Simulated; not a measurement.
The numbers below are computed, except where a source is named.
The seaborgium ion Sg4+, 102 electrons, occupied as [Rn] 5f14 6d2.

Code: a radial shooting solver on a logarithmic mesh with Libxc functionals. Model: scalar-relativistic Kohn-Sham, SCAN, spin-polarised, spherical densities, finite nucleus; open shells are filled with parallel spins first (spin-orbit coupling, left out, can overturn this in heavy ions); meta-GGA in the generalised Kohn-Sham scheme; Fermi nuclear charge, rms radius 5.97 fm (estimated from 0.836 A^(1/3) + 0.57 fm).

Energy parts (eV):
part                       energy
total                 -1100898.00
kinetic                1394827.26
electron-nucleus      -2874113.78
Hartree                 395101.28
exchange-correlation    -16712.77

Orbitals (lengths in bohr, moments of r in powers of bohr; <r^-3> diverges for s and p1/2; r(90%) holds 90 % of the orbital's charge):
\begin{tabular}{lrrrrrr}
orbital & occ. & eigenvalue (eV) & <r^-3> & <r^2> & r(90%) & <1/r> \\ \hline
1s down & 1 & -165904.7 & - & 0.0001702 & 0.0205 & 163.2 \\
1s up & 1 & -165904.7 & - & 0.0001702 & 0.0205 & 163.2 \\
2s up & 1 & -32961.49 & - & 0.002490 & 0.0718 & 38.59 \\
2s down & 1 & -32961.45 & - & 0.002490 & 0.0718 & 38.59 \\
2p up & 3 & -25694.91 & 89290 & 0.002455 & 0.0734 & 29.10 \\
2p down & 3 & -25694.87 & 89290 & 0.002455 & 0.0734 & 29.10 \\
3s up & 1 & -8737.713 & - & 0.01607 & 0.174 & 13.94 \\
3s down & 1 & -8737.701 & - & 0.01607 & 0.174 & 13.94 \\
3p up & 3 & -6776.142 & 22960 & 0.01852 & 0.189 & 11.36 \\
3p down & 3 & -6776.127 & 22960 & 0.01852 & 0.189 & 11.36 \\
3d up & 5 & -5437.381 & 2177 & 0.01571 & 0.179 & 10.31 \\
3d down & 5 & -5437.347 & 2177 & 0.01571 & 0.179 & 10.31 \\
4s up & 1 & -2449.854 & - & 0.07221 & 0.361 & 6.103 \\
4s down & 1 & -2449.793 & - & 0.07221 & 0.361 & 6.103 \\
4p up & 3 & -1812.206 & 6497 & 0.08853 & 0.402 & 5.121 \\
4p down & 3 & -1812.163 & 6496 & 0.08853 & 0.402 & 5.121 \\
4d up & 5 & -1299.656 & 576.9 & 0.09563 & 0.425 & 4.599 \\
4d down & 5 & -1299.602 & 576.9 & 0.09563 & 0.425 & 4.599 \\
4f up & 7 & -803.3468 & 134.4 & 0.08827 & 0.422 & 4.248 \\
4f down & 7 & -803.2912 & 134.4 & 0.08827 & 0.422 & 4.248 \\
5s up & 1 & -625.8142 & - & 0.2870 & 0.712 & 2.851 \\
5s down & 1 & -625.6212 & - & 0.2871 & 0.713 & 2.851 \\
5p up & 3 & -418.4318 & 1752 & 0.3756 & 0.819 & 2.387 \\
5p down & 3 & -418.3004 & 1751 & 0.3757 & 0.819 & 2.387 \\
5d up & 5 & -236.8855 & 134.9 & 0.4938 & 0.954 & 2.027 \\
5d down & 5 & -236.7854 & 134.8 & 0.4935 & 0.953 & 2.027 \\
6s up & 1 & -130.8645 & - & 1.312 & 1.53 & 1.236 \\
6s down & 1 & -130.2178 & - & 1.304 & 1.53 & 1.241 \\
6p up & 3 & -81.0531 & 288.0 & 2.058 & 1.94 & 0.9513 \\
6p down & 3 & -79.8937 & 293.8 & 2.026 & 1.92 & 0.9588 \\
5f up & 7 & -70.9192 & 19.90 & 0.8715 & 1.33 & 1.526 \\
5f down & 7 & -70.6059 & 20.04 & 0.8604 & 1.32 & 1.532 \\
6d up & 2 & -41.2328 & 13.45 & 3.933 & 2.72 & 0.6711 \\
\end{tabular}

The highest occupied level is 6d up at -41.233 eV. Summed over all electrons, <r^2> = 45.81 bohr^2, which gives a Langevin (diamagnetic) susceptibility term of -36.3 x 10^-6 cm^3/mol. The spin density at the nucleus is -62.79 e/bohr^3 (1s -0.64, 2s -1.11, 3s 0.46, 4s 5.73, 5s 2.83, 6s -70.06). The density falls to 0.001 e/bohr^3 at r = 3.34 bohr.

Empty levels of this run are not shown, since the potential may be unsettled where no density lies.

The run behind this took 0.4 s of wall time on one thread (processor not recorded).
